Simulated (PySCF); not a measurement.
Isomers of C10H12O.

All values: PBE0/pcSseg-1 (PySCF) at GFN2-xTB geometries, gas phase, one conformer each.

(1) Rank by HOMO–LUMO gap, highest first.
A. `[CH:1]#[C:2][C@@H:3]1[CH2:4][CH2:5][C@H:6]([C:7]([CH3:8])=[O:9])[C:10]1=[CH2:11]` with C5–C6–C7–C8 -176°, C2–C3–C4–C5 -143°, C3–C4–C5–C6 37°, C4–C5–C6–C7 82°, C5–C6–C10–C11 -155°
B. `[CH2:1]=[CH:2][c:3]1[cH:4][cH:5][c:6]([CH2:7][OH:8])[cH:9][c:10]1[CH3:11]` with C1–C2–C3–C4 31°, C5–C6–C7–O8 156°, C6–C7–O8–H -179°
C. `[CH3:1][O:2][c:3]1[c:4]([CH3:5])[cH:6][cH:7][c:8]2[c:9]1[CH2:10][CH2:11]2` with C1–O2–C3–C4 180°
D. `[OH:1][C@@H:2]1[CH2:3][CH2:4][c:5]2[cH:6][cH:7][cH:8][cH:9][c:10]2[CH2:11]1` with H–O1–C2–C3 67°, O1–C2–C3–C4 -61°, C2–C3–C4–C5 -48°, C3–C4–C5–C6 -163°, C9–C10–C11–C2 -163°
E. `[CH3:1][C@H:2]([OH:3])[C:4]1=[CH:5]/[CH:6]=[CH:7]\[CH:8]=[CH:9]/[CH:10]=[CH:11]\1` with C1–C2–O3–H -57°, C1–C2–C4–C5 97°, C4–C5–C6–C7 -61°, C6–C7–C8–C9 58°, C8–C9–C10–C11 -59°, C2–C4–C11–C10 -121°
F. `[CH3:1][CH:2]([CH3:3])[O:4][CH:5]1[c:6]2[cH:7][cH:8][cH:9][cH:10][c:11]21` with C1–C2–O4–C5 86°, C2–O4–C5–C6 -40°

(2) Rank by the highest IAO charge on any atom, highest value first.
A. `[CH3:1][C@H:2]([OH:3])[C:4]1=[CH:5]/[CH:6]=[CH:7]\[CH:8]=[CH:9]/[CH:10]=[CH:11]\1` with C1–C2–O3–H -57°, C1–C2–C4–C5 97°, C4–C5–C6–C7 -61°, C6–C7–C8–C9 58°, C8–C9–C10–C11 -59°, C2–C4–C11–C10 -121°
B. `[CH3:1][CH2:2][c:3]1[cH:4][c:5]([CH3:6])[cH:7][cH:8][c:9]1[CH:10]=[O:11]` with C1–C2–C3–C4 96°, C8–C9–C10–O11 -176°
C. `[CH:1]#[C:2][C@@H:3]1[CH2:4][CH2:5][C@H:6]([C:7]([CH3:8])=[O:9])[C:10]1=[CH2:11]` with C5–C6–C7–C8 -176°, C2–C3–C4–C5 -143°, C3–C4–C5–C6 37°, C4–C5–C6–C7 82°, C5–C6–C10–C11 -155°
D. `[CH3:1][O:2][c:3]1[cH:4][cH:5][cH:6][c:7]2[c:8]1[CH2:9][CH2:10][CH2:11]2` with C1–O2–C3–C4 1°, C7–C8–C9–C10 -16°, C8–C9–C10–C11 25°, C9–C10–C11–C7 -25°, C6–C7–C11–C10 -164°
E. `[CH3:1][CH:2]([CH3:3])[O:4][CH:5]1[c:6]2[cH:7][cH:8][cH:9][cH:10][c:11]21` with C1–C2–O4–C5 86°, C2–O4–C5–C6 -40°
F. `[CH3:1][CH:2]([CH3:3])[C:4](=[O:5])[c:6]1[cH:7][cH:8][cH:9][cH:10][cH:11]1` with C1–C2–C4–O5 -16°, C2–C4–C6–C7 169°

(3) Rank by the lowest IAO charge on any atom, highest value first.
A. `[CH3:1][O:2][c:3]1[c:4]([CH3:5])[cH:6][cH:7][c:8]2[c:9]1[CH2:10][CH2:11]2` with C1–O2–C3–C4 180°
B. `[CH:1]#[C:2][C@@H:3]1[CH2:4][CH2:5][C@H:6]([C:7]([CH3:8])=[O:9])[C:10]1=[CH2:11]` with C5–C6–C7–C8 -176°, C2–C3–C4–C5 -143°, C3–C4–C5–C6 37°, C4–C5–C6–C7 82°, C5–C6–C10–C11 -155°
C. `[CH:1]#[C:2][C@@H:3]1[C:4](=[O:5])[CH2:6][CH2:7][CH2:8][C@H:9]1[CH:10]=[CH2:11]` with C8–C9–C10–C11 117°, C2–C3–C4–O5 108°, C3–C4–C6–C7 -52°, C4–C6–C7–C8 56°, C6–C7–C8–C9 -60°
D. `[CH3:1][C:2]#[C:3][C:4]1=[C:5]([CH2:6][CH3:7])[CH2:8][CH2:9][C:10]1=[O:11]` with C4–C5–C6–C7 -106°
E. `[CH3:1][C@H:2]([OH:3])[C:4]1=[CH:5]/[CH:6]=[CH:7]\[CH:8]=[CH:9]/[CH:10]=[CH:11]\1` with C1–C2–O3–H -57°, C1–C2–C4–C5 97°, C4–C5–C6–C7 -61°, C6–C7–C8–C9 58°, C8–C9–C10–C11 -59°, C2–C4–C11–C10 -121°
F. `[CH3:1][O:2][c:3]1[cH:4][cH:5][cH:6][c:7]2[c:8]1[CH2:9][CH2:10][CH2:11]2` with C1–O2–C3–C4 1°, C7–C8–C9–C10 -16°, C8–C9–C10–C11 25°, C9–C10–C11–C7 -25°, C6–C7–C11–C10 -164°

## Answers

(1) D (6.68 eV), F (6.54 eV), C (6.36 eV), A (6.10 eV), B (5.56 eV), E (5.42 eV).

(2) C (+0.398 e), F (+0.371 e), A (+0.340 e), B (+0.245 e), D (+0.192 e), E (+0.162 e).

(3) F (-0.333 e), C (-0.402 e), A (-0.420 e), D (-0.435 e), B (-0.478 e), E (-0.538 e).

All values together:

```csv
SMILES,μ (D),HOMO (eV),LUMO (eV),lowest IAO charge (e),highest IAO charge (e),lowest Hirshfeld charge (e),highest Hirshfeld charge (e)
CC(C)OC1c2ccccc21,1.68,-7.23,-0.70,-0.432 (C),+0.162 (H),-0.132 (C/O),+0.054 (H)
CC(C)C(=O)c1ccccc1,2.96,-7.26,-1.63,-0.422 (O),+0.371 (C),-0.215 (O),+0.164 (C)
C[C@H](O)C1=C/C=C\C=C/C=C\1,1.43,-6.39,-0.97,-0.538 (O),+0.340 (H),-0.219 (O),+0.155 (H)
C#C[C@@H]1CC[C@H](C(C)=O)C1=C,2.52,-6.96,-0.87,-0.478 (C),+0.398 (C),-0.214 (O),+0.181 (C)
O[C@@H]1CCc2ccccc2C1,1.42,-7.01,-0.33,-0.550 (O),+0.344 (H),-0.227 (O),+0.149 (H)
COc1cccc2c1CCC2,0.93,-6.27,0.15,-0.333 (O),+0.192 (C),-0.105 (O),+0.069 (C)
C#C[C@@H]1C(=O)CCC[C@H]1C=C,3.17,-7.11,-0.73,-0.402 (O),+0.400 (C),-0.225 (O),+0.177 (C)
COc1c(C)ccc2c1CC2,1.70,-6.19,0.18,-0.420 (C),+0.178 (C),-0.126 (C),+0.066 (C)
Cc1cc(C)c(C=O)c(C)c1,3.57,-7.09,-1.67,-0.429 (C),+0.236 (C),-0.216 (O),+0.111 (C)
C=Cc1ccc(CO)cc1C,1.52,-6.36,-0.80,-0.548 (O),+0.354 (H),-0.220 (O),+0.171 (H)
CC#CC1=C(CC)CCC1=O,4.02,-6.68,-1.30,-0.435 (C),+0.377 (C),-0.254 (O),+0.147 (C)
CCc1cc(C)ccc1C=O,3.60,-7.26,-1.69,-0.428 (C),+0.245 (C),-0.208 (O),+0.117 (C)
```

Conformers: `[CH3:1][CH:2]([CH3:3])[O:4][CH:5]1[c:6]2[cH:7][cH:8][cH:9][cH:10][c:11]21` with C1–C2–O4–C5 86°, C2–O4–C5–C6 -40°; `[CH3:1][CH:2]([CH3:3])[C:4](=[O:5])[c:6]1[cH:7][cH:8][cH:9][cH:10][cH:11]1` with C1–C2–C4–O5 -16°, C2–C4–C6–C7 169°; `[CH3:1][C@H:2]([OH:3])[C:4]1=[CH:5]/[CH:6]=[CH:7]\[CH:8]=[CH:9]/[CH:10]=[CH:11]\1` with C1–C2–O3–H -57°, C1–C2–C4–C5 97°, C4–C5–C6–C7 -61°, C6–C7–C8–C9 58°, C8–C9–C10–C11 -59°, C2–C4–C11–C10 -121°; `[CH:1]#[C:2][C@@H:3]1[CH2:4][CH2:5][C@H:6]([C:7]([CH3:8])=[O:9])[C:10]1=[CH2:11]` with C5–C6–C7–C8 -176°, C2–C3–C4–C5 -143°, C3–C4–C5–C6 37°, C4–C5–C6–C7 82°, C5–C6–C10–C11 -155°; `[OH:1][C@@H:2]1[CH2:3][CH2:4][c:5]2[cH:6][cH:7][cH:8][cH:9][c:10]2[CH2:11]1` with H–O1–C2–C3 67°, O1–C2–C3–C4 -61°, C2–C3–C4–C5 -48°, C3–C4–C5–C6 -163°, C9–C10–C11–C2 -163°; `[CH3:1][O:2][c:3]1[cH:4][cH:5][cH:6][c:7]2[c:8]1[CH2:9][CH2:10][CH2:11]2` with C1–O2–C3–C4 1°, C7–C8–C9–C10 -16°, C8–C9–C10–C11 25°, C9–C10–C11–C7 -25°, C6–C7–C11–C10 -164°; `[CH:1]#[C:2][C@@H:3]1[C:4](=[O:5])[CH2:6][CH2:7][CH2:8][C@H:9]1[CH:10]=[CH2:11]` with C8–C9–C10–C11 117°, C2–C3–C4–O5 108°, C3–C4–C6–C7 -52°, C4–C6–C7–C8 56°, C6–C7–C8–C9 -60°; `[CH3:1][O:2][c:3]1[c:4]([CH3:5])[cH:6][cH:7][c:8]2[c:9]1[CH2:10][CH2:11]2` with C1–O2–C3–C4 180°; `[CH3:1][c:2]1[cH:3][c:4]([CH3:5])[c:6]([CH:7]=[O:8])[c:9]([CH3:10])[cH:11]1` with C4–C6–C7–O8 180°; `[CH2:1]=[CH:2][c:3]1[cH:4][cH:5][c:6]([CH2:7][OH:8])[cH:9][c:10]1[CH3:11]` with C1–C2–C3–C4 31°, C5–C6–C7–O8 156°, C6–C7–O8–H -179°; `[CH3:1][C:2]#[C:3][C:4]1=[C:5]([CH2:6][CH3:7])[CH2:8][CH2:9][C:10]1=[O:11]` with C4–C5–C6–C7 -106°; `[CH3:1][CH2:2][c:3]1[cH:4][c:5]([CH3:6])[cH:7][cH:8][c:9]1[CH:10]=[O:11]` with C1–C2–C3–C4 96°, C8–C9–C10–O11 -176°.

Cost: 12 timed runs behind this (PBE0/pcSseg-1 NMR shielding; inputs of 23 atoms) took 41 s to 2.4 min of wall time each (median 66 s), on one thread of various Arm Neoverse and Intel Xeon processors (where recorded). Some hosts were shared with other jobs, which can slow a run.
